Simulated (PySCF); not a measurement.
CCl$_{3}$ (SMILES Cl[C-](Cl)Cl), charge -1, singlet, geometry from GFN2-xTB (in this run its highest filled SCF level lies above zero, so its values depend strongly on the basis, on diffuse functions most of all). Base run: B3LYP/6-31G** (PySCF).

Input for PySCF:
```python
from pyscf import gto, scf, dft

mol = gto.Mole()
mol.atom = '''
    C    -0.011093   -0.010052    0.658198
    Cl    0.000761    1.668324   -0.051984
    Cl    1.445327   -0.832289   -0.065826
    Cl   -1.442173   -0.832488   -0.114495
'''
mol.basis = '6-31g**'
mol.charge = -1
mol.spin = 0
mol.verbose = 4
mol.build()

mf = dft.RKS(mol)
mf.xc = 'b3lyp'
mf.kernel()
mf.analyze()
```

Variants of this job, named by their change:

```
change                                                                                        basis functions       E (Eh)  HOMO (eV)  HOMO-LUMO gap (eV)
--------------------------------------------------------------------------------------------  ---------------  -----------  ---------  ------------------
base                                                                                                       68  -1418.66838       0.20                4.65
basis = x2c-SVPall; relativity = none                                                                      68  -1417.71252       0.67                5.24
basis = ANO-RCC-VDZP; relativity = spin-free X2C; nucleus = Gaussian (with mol.nucmod = 'G')               68  -1423.08625      -0.10                4.66
basis = ANO-RCC-VDZP; relativity = none                                                                    68  -1417.65996      -0.11                4.65
basis = cc-pVTZ-DK; relativity = none                                                                     132  -1417.66088      -0.19                4.80
basis = ANO-RCC-VDZP; relativity = spin-free X2C                                                           68  -1423.08772      -0.10                4.66
basis = x2c-SVPall; relativity = spin-free X2C                                                             68  -1422.47664       0.68                5.24
basis = x2c-SVPall; relativity = spin-free X2C; nucleus = Gaussian (with mol.nucmod = 'G')                 68  -1422.47536       0.68                5.24
basis = cc-pVTZ-DK; relativity = spin-free X2C; nucleus = Gaussian (with mol.nucmod = 'G')                132  -1423.09177      -0.18                4.80
basis = cc-pVTZ-DK; relativity = spin-free X2C                                                            132  -1423.09325      -0.18                4.80
```

Totals shift with the method and basis; they matter in differences.

Basis sets contracted for a relativistic Hamiltonian are a mismatch without it, so the rows without relativity aren't non-relativistic limits. No row has spin-orbit coupling; sets with core potentials leave out the core electrons.
